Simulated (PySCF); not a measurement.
Computed with PySCF with B3LYP-D3(BJ)/def2-TZVP // PBE0-D4/def2-SVP. Isolated molecules, 0 K electronic values unless said otherwise. One relaxed conformer stands for a flexible species; it need not be the lowest. B3LYP has the VWN-RPA correlation part, as in Gaussian. Excitations are Tamm–Dancoff values on a coarser integration grid. The basis has no diffuse functions, so Rydberg states are missing or too high.

Reference species: [In(F)3(CH3OH)] (neutral, multiplicity 1).

```
Quantity               Result
-------------------  --------
LUMO                 -2.73 eV
T1 excitation (TDA)   5.62 eV
HOMO                 -9.81 eV
```

Changed species: [In(F)3(H2O)] (adduct with H2O; the reference has adduct with CH3OH).

Predict the effect on the LUMO, T1 excitation (TDA) and HOMO.

the LUMO falls by 0.17 eV, to -2.90 eV; the T1 excitation (TDA) falls by 0.04 eV, to 5.58 eV; the HOMO falls by 0.46 eV, to -10.27 eV.
